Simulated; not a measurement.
Program: an electronic-structure code. Geometries: PBE0-D4/def2-TZVP. ΔE: electronic, gas phase. CCSD(T)/CBS is the MP2 limit (def2-TZVPP, def2-QZVPP) plus CCSD(T) − MP2 in def2-TZVPP, frozen cores. This one scheme is used for every species. DFT in def2-TZVPP. B3LYP here is the variant with VWN-RPA as its local correlation; programs differ in this. For Se outer-core shells are correlated without core-valence functions, which leaves a few kJ/mol of doubt a bond. Scalar relativity is left out up to krypton. One conformer a species, not always the lowest. Close contacts that the SMILES don't draw, and that count in the energies: H···Al 1.94 Å in `B[Se][AlH][CH3]`.

Consider the formal exchange of groups at the Se–Al bond: `B[Se][AlH][CH3]` + `[CH3][AlH][SH]` → `B[Se][CH2][AlH][SH]` + `[CH3][AlH2]`.

```csv
species,B3LYP energy (Eh)
`B[Se][AlH][CH3]`,-2710.69601
`[CH3][AlH][SH]`,-681.86472
`B[Se][CH2][AlH][SH]`,-3108.91967
`[CH3][AlH2]`,-283.58036
```

Question: Work out ΔE.

Answer: ΔE = (-3108.91967) + (-283.58036) − (-2710.69601) − (-681.86472) = 0.06070 Eh = +38.1 kcal/mol. CCSD(T)/CBS gives +38.0 kcal/mol.

Largest T1 diagnostic among the species: 0.014.

The D4 term adds −2.1 kcal/mol with B3LYP and −1.1 kcal/mol with PBE0; it sums over pairs of atoms, weighted by their polarisabilities, and B3LYP, whose exchange is more repulsive, gets the larger term.

Wall times of runs on species here (7 to 11 atoms): PBE0-D4/def2-TZVPP single point (4 runs), 1.2 to 6 s each on 2 to 4 threads; CCSD(T)/def2-QZVPP single point (2 runs), 23 s to 6.2 min each on 2 threads, plus one NVIDIA H100 GPU for one of the runs. They ran on Arm Neoverse V1 or Arm Neoverse V2 (where recorded). Some hosts and some GPUs were shared, so the times are rough. The program was a development build.
